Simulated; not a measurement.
Removal energies from the uranium ion U13+, [Xe] 4f14 5d10 6s1, by Delta-SCF beside the eigenvalue of the level emptied. All-electron calculation, scalar-relativistic Kohn-Sham, r2SCAN, spin-polarised, spherical densities, finite nucleus; meta-GGA in the generalised Kohn-Sham scheme; Fermi nuclear charge, rms radius of each element as measured or else 0.836 A^(1/3) + 0.57 fm. Program: a radial shooting solver on a logarithmic mesh with Libxc functionals. Open shells are filled with parallel spins first.

removed from,final configuration,Delta-SCF (eV),-eigenvalue (eV)
6s,[Xe] 4f14 5d10,230.60,223.22
5d,[Xe] 4f14 5d9 6s1,307.64,295.46
5p,[Kr] 4d10 4f14 5s2 5p5 5d10 6s1,422.80,409.47
5s,[Kr] 4d10 4f14 5s1 5p6 5d10 6s1,528.77,514.50

Timing: 5 timed runs behind this took 0.37 to 0.51 s of wall time each (median 0.44 s), on one thread (processor not recorded).
